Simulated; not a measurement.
Species: Ca3+. Configuration: [Ne] 3s2 3p(up 2.75, down 2.25) (fractional occupations, a model configuration).

All-electron calculation, scalar-relativistic Kohn-Sham, PBE, spin-polarised, spherical densities, point nucleus. Program: a radial shooting solver on a logarithmic mesh with Libxc functionals.

Energy parts (eV):
total: -18443.289
kinetic: 18570.647
electron-nucleus: -43231.413
Hartree: 7171.057
exchange-correlation: -953.579

Orbitals (lengths in bohr, moments of r in powers of bohr; r(max) is where P^2 peaks; r(90%) holds 90 % of the orbital's charge):
\begin{tabular}{lrrrrrr}
orbital & occ. & eigenvalue (eV) & <r> & <r^4> & r(90%) & r(max) \\ \hline
1s up & 1 & -3986.161 & 0.07684 & 0.0001626 & 0.137 & 0.05028 \\
1s down & 1 & -3986.008 & 0.07684 & 0.0001626 & 0.137 & 0.05028 \\
2s up & 1 & -450.0942 & 0.3640 & 0.04368 & 0.567 & 0.2998 \\
2s down & 1 & -449.9672 & 0.3640 & 0.04363 & 0.567 & 0.2998 \\
2p up & 3 & -370.6144 & 0.3274 & 0.03662 & 0.540 & 0.2465 \\
2p down & 3 & -370.4273 & 0.3274 & 0.03658 & 0.540 & 0.2465 \\
3s up & 1 & -79.6940 & 1.123 & 3.311 & 1.67 & 0.9815 \\
3s down & 1 & -78.9704 & 1.124 & 3.339 & 1.67 & 0.9817 \\
3p up & 2.75 & -60.0003 & 1.204 & 4.786 & 1.83 & 1.025 \\
3p down & 2.25 & -59.3120 & 1.207 & 4.855 & 1.84 & 1.026 \\
\end{tabular}

The highest occupied level is 3p down at -59.312 eV. The density falls to 0.001 e/bohr^3 at r = 2.81 bohr.

Timing: the run behind this needed 0.19 s of wall time on one thread (processor not recorded).
